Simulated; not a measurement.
The numbers below are computed, except where a source is named.
Question: U4+, 88 electrons, occupied as [Rn] 5f2. Level of theory: scalar-relativistic Kohn-Sham, r2SCAN, spin-polarised, spherical densities, finite nucleus; open shells are filled with parallel spins first (spin-orbit coupling, left out, can overturn this in heavy ions); meta-GGA in the generalised Kohn-Sham scheme; Fermi nuclear charge, rms radius 5.8571 fm (a radial shooting solver on a logarithmic mesh with Libxc functionals). Some entries of the table are withheld. Estimate them.

orbital  occ.  eigenvalue (Ry)  <r> (bohr)
1s down     1        -8532.411     0.01366
1s up       1        -8532.411     0.01366
2s down     1        -1600.446     0.05732
2s up       1        -1600.446     0.05732
2p down     3        -1330.819     0.05340
2p up       3        -1330.819     0.05340
3s up       1        -407.3523      0.1478
3s down     1        -407.3315      0.1478
3p up       3        -332.2186      0.1520
3p down     3        -332.1971      0.1520
3d up       5        -266.6694      0.1384
3d down     5        -266.6533      0.1384
4s up       1        -106.5725      0.3201
4s down     1        -106.5623      0.3202
4p up       3        -81.93371      0.3445
4p down     3        -81.92670      0.3445
4d up       5        -56.94385      0.3578
4d down     5        -56.93541      0.3578
4f up       7        -30.50555      0.3547
4f down     7        -30.48790      0.3546
5s up       1        -25.98030      0.6691
5s down     1        -25.91819      0.6681
5p up       3        -18.38898      0.7517
5p down     3        -18.29991      0.7503
5d up       5        -10.27005      0.8808
5d down     5        -10.15361      0.8791
6s up       1         -6.30670       1.447
6s down     1         -6.19977       1.456
6p up       3              (1)       1.721
6p down     3              (2)       1.733
5f up       2         -2.94159         (3)
5f down     0         -2.81421         (4)

Answer: 
(1) 6p up eigenvalue (Ry): -4.35427
(2) 6p down eigenvalue (Ry): -4.27543
(3) 5f up <r> (bohr): 1.318
(4) 5f down <r> (bohr): 1.326

Time and hardware: the run behind this needed 0.31 s of wall time on one thread (processor not recorded).
